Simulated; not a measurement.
Reaction (formal exchange of groups at the Sb–Cl bond): `[F][Sb]([F])[Cl]` + `C=C(Br)OC` → `C[O][Sb]([F])[F]` + `C=C(Cl)Br`

Program: an electronic-structure code. Geometries: PBE0-D4/def2-TZVP. ΔE: electronic, gas phase. CCSD(T)/CBS is the MP2 limit (def2-TZVPP, def2-QZVPP) plus CCSD(T) − MP2 in def2-TZVPP, frozen cores. Elements past krypton have def2 core potentials. For Br, Sb outer-core shells are correlated without core-valence functions, which leaves a few kJ/mol of doubt a bond. Scalar relativity is left out up to krypton. Each species was taken in one conformer, which may not be the lowest.

`[F][Sb]([F])[Cl]`:

Cartesian coordinates in Å:
```
F 1.502 -0.493 0.543
Sb 0.306 0.506 -0.531
F -0.610 -1.019 -1.176
Cl -1.198 1.005 1.164
```

`C=C(Br)OC`:

```xyz
10

C    -0.173    0.249    1.853
C    -0.198   -0.341    0.670
Br   -1.646   -1.509    0.205
O     0.786   -0.251   -0.225
C     0.435    0.144   -1.543
H    -0.944    0.067    2.586
H     0.651    0.909    2.091
H     1.369    0.200   -2.098
H    -0.227   -0.591   -2.006
H    -0.052    1.123   -1.534
```

`C[O][Sb]([F])[F]`:

```xyz
8

C    -0.426    0.103   -0.999
O     0.398    0.974   -0.236
Sb    1.019    0.546    1.525
F    -0.653   -0.054    2.210
F     1.589   -1.227    1.134
H     0.077   -0.847   -1.195
H    -0.630    0.600   -1.949
H    -1.373   -0.094   -0.490
```

`C=C(Cl)Br`:

Cartesian coordinates in Å:
```
C 0.493 0.406 0.484
C -0.314 -0.296 -0.290
Cl -0.678 -1.946 -0.006
Br -1.157 0.446 -1.800
H 0.696 1.446 0.268
H 0.960 -0.055 1.344
```

```csv
species,CCSD(T)/CBS(def2) energy (Eh)
`[F][Sb]([F])[Cl]`,-899.48483
`C=C(Br)OC`,-2765.61326
`C[O][Sb]([F])[F]`,-554.71002
`C=C(Cl)Br`,-3110.37015
```

Work out ΔE.

ΔE = (-554.71002) + (-3110.37015) − (-899.48483) − (-2765.61326) = 0.01792 Eh = +47.0 kJ/mol.

Largest T1 diagnostic among the species: 0.015.

In def2-TZVPP, CCSD(T) changes the Hartree–Fock value by −15.8 kJ/mol (the triples alone add −1.0 kJ/mol) and MP2 changes it by −19.0 kJ/mol.

Wall-clock times of runs on species here (4 to 10 atoms): PBE0-D4/def2-TZVPP single point (4 runs), 1.3 to 2.8 s each; MP2/def2-QZVPP single point (4 runs), 5.5 to 23 s each; PBE0-D4/def2-TZVP relaxation (4 runs), 11 to 33 s each; CCSD(T)/def2-TZVPP single point (4 runs), 10 s to 3.4 min each; PBE0-D4/def2-TZVP vibrational analysis (3 runs), 20 to 54 s each. They ran on 2 to 4 threads of AMD EPYC 9R45 or Arm Neoverse V2 (where recorded). Some hosts were shared, and the program was a development build.
